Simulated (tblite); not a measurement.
**Question.** Give a GFN2-xTB geometry of InChI=1S/C6H13FOSi/c1-9(2)5-6(3-7)4-8-9/h6H,3-5H2,1-2H3/t6-/m0/s1.

**Answer.** 
Z-matrix in Å and degrees, rows numbered from 1:
```
C 
Si  1  1.8996
C   2  1.9000  1  111.23
C   2  1.9121  1  114.94  3  -130.80
C   4  1.5294  2  101.68  1   -97.71
C   5  1.5230  4  113.40  2  -155.88
F   6  1.3749  5  110.91  4    60.50
C   5  1.5356  4  106.60  2   -32.46
O   8  1.4027  5  109.37  4    40.05
H   1  1.0849  2  110.14  3   -61.75
H   1  1.0843  2  110.77  3    57.05
H   1  1.0856  2  112.53  3   178.12
H   3  1.0845  2  111.13  1   -60.10
H   3  1.0851  2  110.28  1    59.02
H   3  1.0857  2  112.17  1   179.01
H   4  1.0896  2  110.84  1   146.14
H   4  1.0867  2  116.16  1    22.86
H   5  1.0944  4  109.06  2    84.17
H   6  1.0955  5  111.57  4   178.95
H   6  1.0949  5  111.23  4   -57.80
H   8  1.0936  5  111.71  4   159.69
H   8  1.0955  5  109.63  4   -79.54
```

The 5-membered ring Si2–C4–C5–C8–O9 has internal angles of 94.5° to 114.0° (sum 526°, against 540° for a flat polygon); it is puckered, 0.16 Å rms from its mean plane, widest ring torsion 40°. Of the pairs four or more bonds apart, F7···H22 is among the closest relative to their van der Waals radii: 2.50 Å, 94 % of the sum of Bondi's values. Si2 (oxygen-bound silicon) has angles from 94.5° to 114.9°.

Computed geometry: GFN2-xTB, gas phase.

Point group: C1 (no symmetry element, even within 0.4 Å). Its GFN2-xTB frequencies are all real (lowest 46 cm⁻¹). One conformer, not necessarily the lowest (C4–C5–C6–F7 60°, C1–Si2–C4–C5 -98°, Si2–C4–C5–C6 -156°, C4–C5–C8–O9 40°, C5–C8–O9–Si2 -28°). 3 starts were optimised and ended at 0.00, 0.01 and 0.61 kcal/mol (GFN2-xTB); the lowest of these is shown.

Wall time of the runs with 22 atoms in the input: GFN2-xTB geometry optimisation, 0.91 s; GFN2-xTB harmonic vibrations run, 1.7 s. They ran on one thread of Arm Neoverse N1. This isn't a like-for-like benchmark. The hosts were shared, so the times are rough.
